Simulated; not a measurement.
Reactions of `BN(C)CF`.

Computed with an electronic-structure code on PBE0-D4/def2-TZVP structures; ΔE is electronic, products minus reactants. CCSD(T)/CBS is the MP2 limit (def2-TZVPP, def2-QZVPP) plus CCSD(T) − MP2 in def2-TZVPP, frozen cores. This one scheme is used for every species, atoms too. Functionals use def2-TZVPP. Open shells (•) are unrestricted, without spin–orbit coupling. Spin–orbit coupling would lower the free atoms: a little for B, C, F. Bonds to Se are less sure, by a few kJ/mol each and by 10 to 20 or more in all where they break to atoms, as the def2 sets lack core-valence functions. Scalar relativity is left out up to krypton. One conformer a species, not always the lowest.

| reaction | B2PLYP (kcal/mol) | PBE0-D4 (kcal/mol) | MP2/CBS(def2) (kcal/mol) | CCSD(T)/CBS(def2) (kcal/mol) |
| --- | --- | --- | --- | --- |
| `BN(C)CF` + `N[SiH3]` → `BN[SiH3]` + `CNCF` | 0.3 | 0.4 | 1.2 | 1.0 |
| `BN(C)CF` → B• + 2 C• + F• + 7 H• + N• | 1084.0 | 1097.0 | 1105.4 | 1088.9 |
| `BN(C)CF` + `[SiH3]O[SiH2]S` → `BO[SiH2]S` + `CN([SiH3])CF` | 17.3 | 17.0 | 17.8 | 17.8 |
| `BN(C)CF` + `C[SiH3]` → `BC` + `CN([SiH3])CF` | 24.0 | 24.3 | 23.5 | 23.9 |
| `BN(C)CF` → `CN(C)BF` | -46.2 | -45.5 | -47.7 | -46.2 |
| `BN(C)CF` → `BNC(C)F` | -10.6 | -10.7 | -10.8 | -10.7 |
| `BN(C)CF` + `CC[SeH]` → `B[Se]CC` + `CNCF` | 10.8 | 9.6 | 9.7 | 10.2 |
| `BN(C)CF` + NH₃ → `BN(C)CN` + H–F | 2.0 | 0.1 | -1.9 | -0.4 |
| `BN(C)CF` + `C[SiH2]O` → `C[SiH](O)CF` + `BNC` | -4.3 | -4.7 | -4.1 | -4.3 |
| `BN(C)CF` → `CC(N)BF` | -17.8 | -18.1 | -20.4 | -19.2 |

Largest T1 diagnostic: 0.014, for B•.

Wall-clock times of runs on species here (2 to 14 atoms): PBE0-D4/def2-TZVPP single point (20 runs), 0.15 to 4.5 s each; PBE0-D4/def2-TZVP relaxation (20 runs), 0.76 s to 1.9 min each; MP2/def2-QZVPP single point (14 runs), 4.6 to 39 s each; PBE0-D4/def2-TZVP vibrational analysis (15 runs), 1.2 s to 2.9 min each. They ran on 2 to 4 threads of various AMD EPYC, Arm Neoverse and Intel Xeon processors (where recorded). Some hosts were shared with other jobs. The program was a development build.
